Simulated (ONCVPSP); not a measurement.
# Pseudopotential generation for No: ONCV, LDA (Perdew-Wang 92), fully relativistic.

No (Z = 102), optimised norm-conserving Vanderbilt (ONCV), made with ONCVPSP 4.0.1 (LDA (Perdew-Wang 92), fully relativistic). Core [Xe] 4f14 5d10 5f13, reference 6s2 6p6 6d1 7s2. Waves: 6s+7s: rc 1.85 bohr, ncon 3, nbas 7, qcut 5.9 1/bohr, 2 projectors; 6p: rc 1.50 bohr, ncon 4, nbas 9, qcut 4.7 1/bohr, 2 projectors, debl 3.7 Ha; 6d: rc 2.70 bohr, ncon 4, nbas 7, qcut 4.1 1/bohr, 2 projectors, debl 2.6 Ha. Local part: polynomial inside 1.05 bohr (lpopt 4, dvloc0 3 Ha). Core correction: Teter function, fcfact 5.75, rcfact 1.15.

Open shells are filled in proportion to 2j + 1.

All-electron outer shells of the reference configuration (LDA (PZ), scalar-relativistic, ld1.x):

| shell | level (eV) | outermost node (bohr) | outermost maximum (bohr) |
| --- | --- | --- | --- |
| 6s | -68.94 | 0.64 | 1.09 |
| 6p | -29.43 | 0.73 | 1.33 |
| 5f | -11.13 | 0.36 | 0.78 |
| 7s | -5.27 | 1.43 | 2.93 |
| 6d | -1.58 | 0.87 | 2.14 |

Question: Estimate the cutoffs (Ha) at which the residual kinetic energy of the hardest occupied pseudo-wave falls to 1 and 0.1 mHa per electron.

Answer: 104 Ha and 125 Ha.

Question: What does a ghost test show?

Answer: No bound ghost flagged; GHOST(+) flagged for s at 26.7 eV, p3/2 at 170.7 eV, p1/2 at 240.1 eV.

Question: Which valence shell sets the plane-wave cutoff?

Answer: 6p: 104 Ha for 1 mHa per electron, against 13 Ha for 6s.

Its largest configuration-test error is +3.6 meV (6s2 6p6 6d1 7s1). 2 of 4 tests not solved or not reliable.

Time and hardware: the ONCVPSP run behind this took 5.8 s on one thread (processor not recorded).
